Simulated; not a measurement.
Coupled-cluster diagnostics for Si₃Pt⁺.

Geometry of the doublet (B3LYP-D4/def2-SVP):

```
atom    x (Å)    y (Å)    z (Å)
 Pt1   0.5253  -0.6687   0.4140
 Si2   1.4084  -0.8684  -1.6389
 Si3  -0.1634   1.5654   0.8808
 Si4  -1.7702  -0.0282   0.3442
```

In the def2 sets Pt takes a core potential; there is no spin–orbit coupling. Correlated methods freeze 15 core orbitals; core or outer-core shells of Pt are correlated, in sets that lack core-valence functions. In CCSD on the charge 1 doublet the largest single amplitude is 0.32, so its Hartree–Fock determinant may place the open shell otherwise than the density functionals do. No other spin state of charge 1 was run. The geometry of the doublet was relaxed on an unsound state (⟨S²⟩ 1.30, where a pure state has 0.75). Another isomer (doublet) lies 1.05 eV lower at PBE0-D4/def2-TZVP; other spin states weren't run for this one.

(1) Estimate the CCSD(T) correlation energy, the shares of MP2 and (T), T1 and the reference's ⟨S²⟩ for: charge 1, doublet, own geometry in def2-TZVP; and the rough time on 4 threads of Arm Neoverse N1 on a shared host.

Results:

(1) 
```json
{"state": "charge 1, doublet, own geometry", "basis": "def2-TZVP", "correlation (eV)": "-20.926", "MP2 share (%)": "98.1", "(T) share (%)": "6.4", "T1": "0.063", "⟨S²⟩ (pure)": "1.85 (0.75)", "wall time": "2.9 min", "remarks": "large T1 (0.063), spin-contaminated (⟨S²⟩ 1.85)"}
```
Customary marks for T1 are 0.02 (closed shells), 0.045 (open shells) and about 0.05 (3d metals). T1 exceeds 0.02 in 1 of 1 rows and 0.045 in 1; the higher it lies, the less the single-reference result can be trusted.
